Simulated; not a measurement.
Spin states of [BO]+, started from a rough xTB geometry. Each multiplicity (1, 3) was relaxed separately, from its own r2SCANh/def2-TZVP geometry; that of the singlet:

```xyz
2

B      0.0248    -0.0335    -0.5949
O     -0.0248     0.0335     0.5949
```

Charge 1. Energies are electronic, without zero-point terms. Only these multiplicities were tried. The multiplicity alone is fixed; the spatial state is the one that the search reached.

Results with frozen-core CCSD(T)/def2-TZVP (restricted for the singlet, unrestricted otherwise):

| state | ΔE (kcal/mol) | <S²> of the reference | point group | bonding | Hessian |
|---|---|---|---|---|---|
| singlet | 0.0 | 0.00 | C∞v | same bonds | minimum |
| triplet | 12.1 | 2.01 | C∞v | same bonds | minimum |

- singlet: Bonds (Å): B1–O2 1.214.
- triplet: Bond lengths (Å): B1–O2 1.314.

singlet: The log notes that the restricted HF determinant, a minimum among restricted ones, is lowered by spin polarisation, as is common in HF with low-lying triplets, stretched bonds or diradicals.
singlet: The T1 diagnostic is 0.052, a warning sign for a single-reference method.
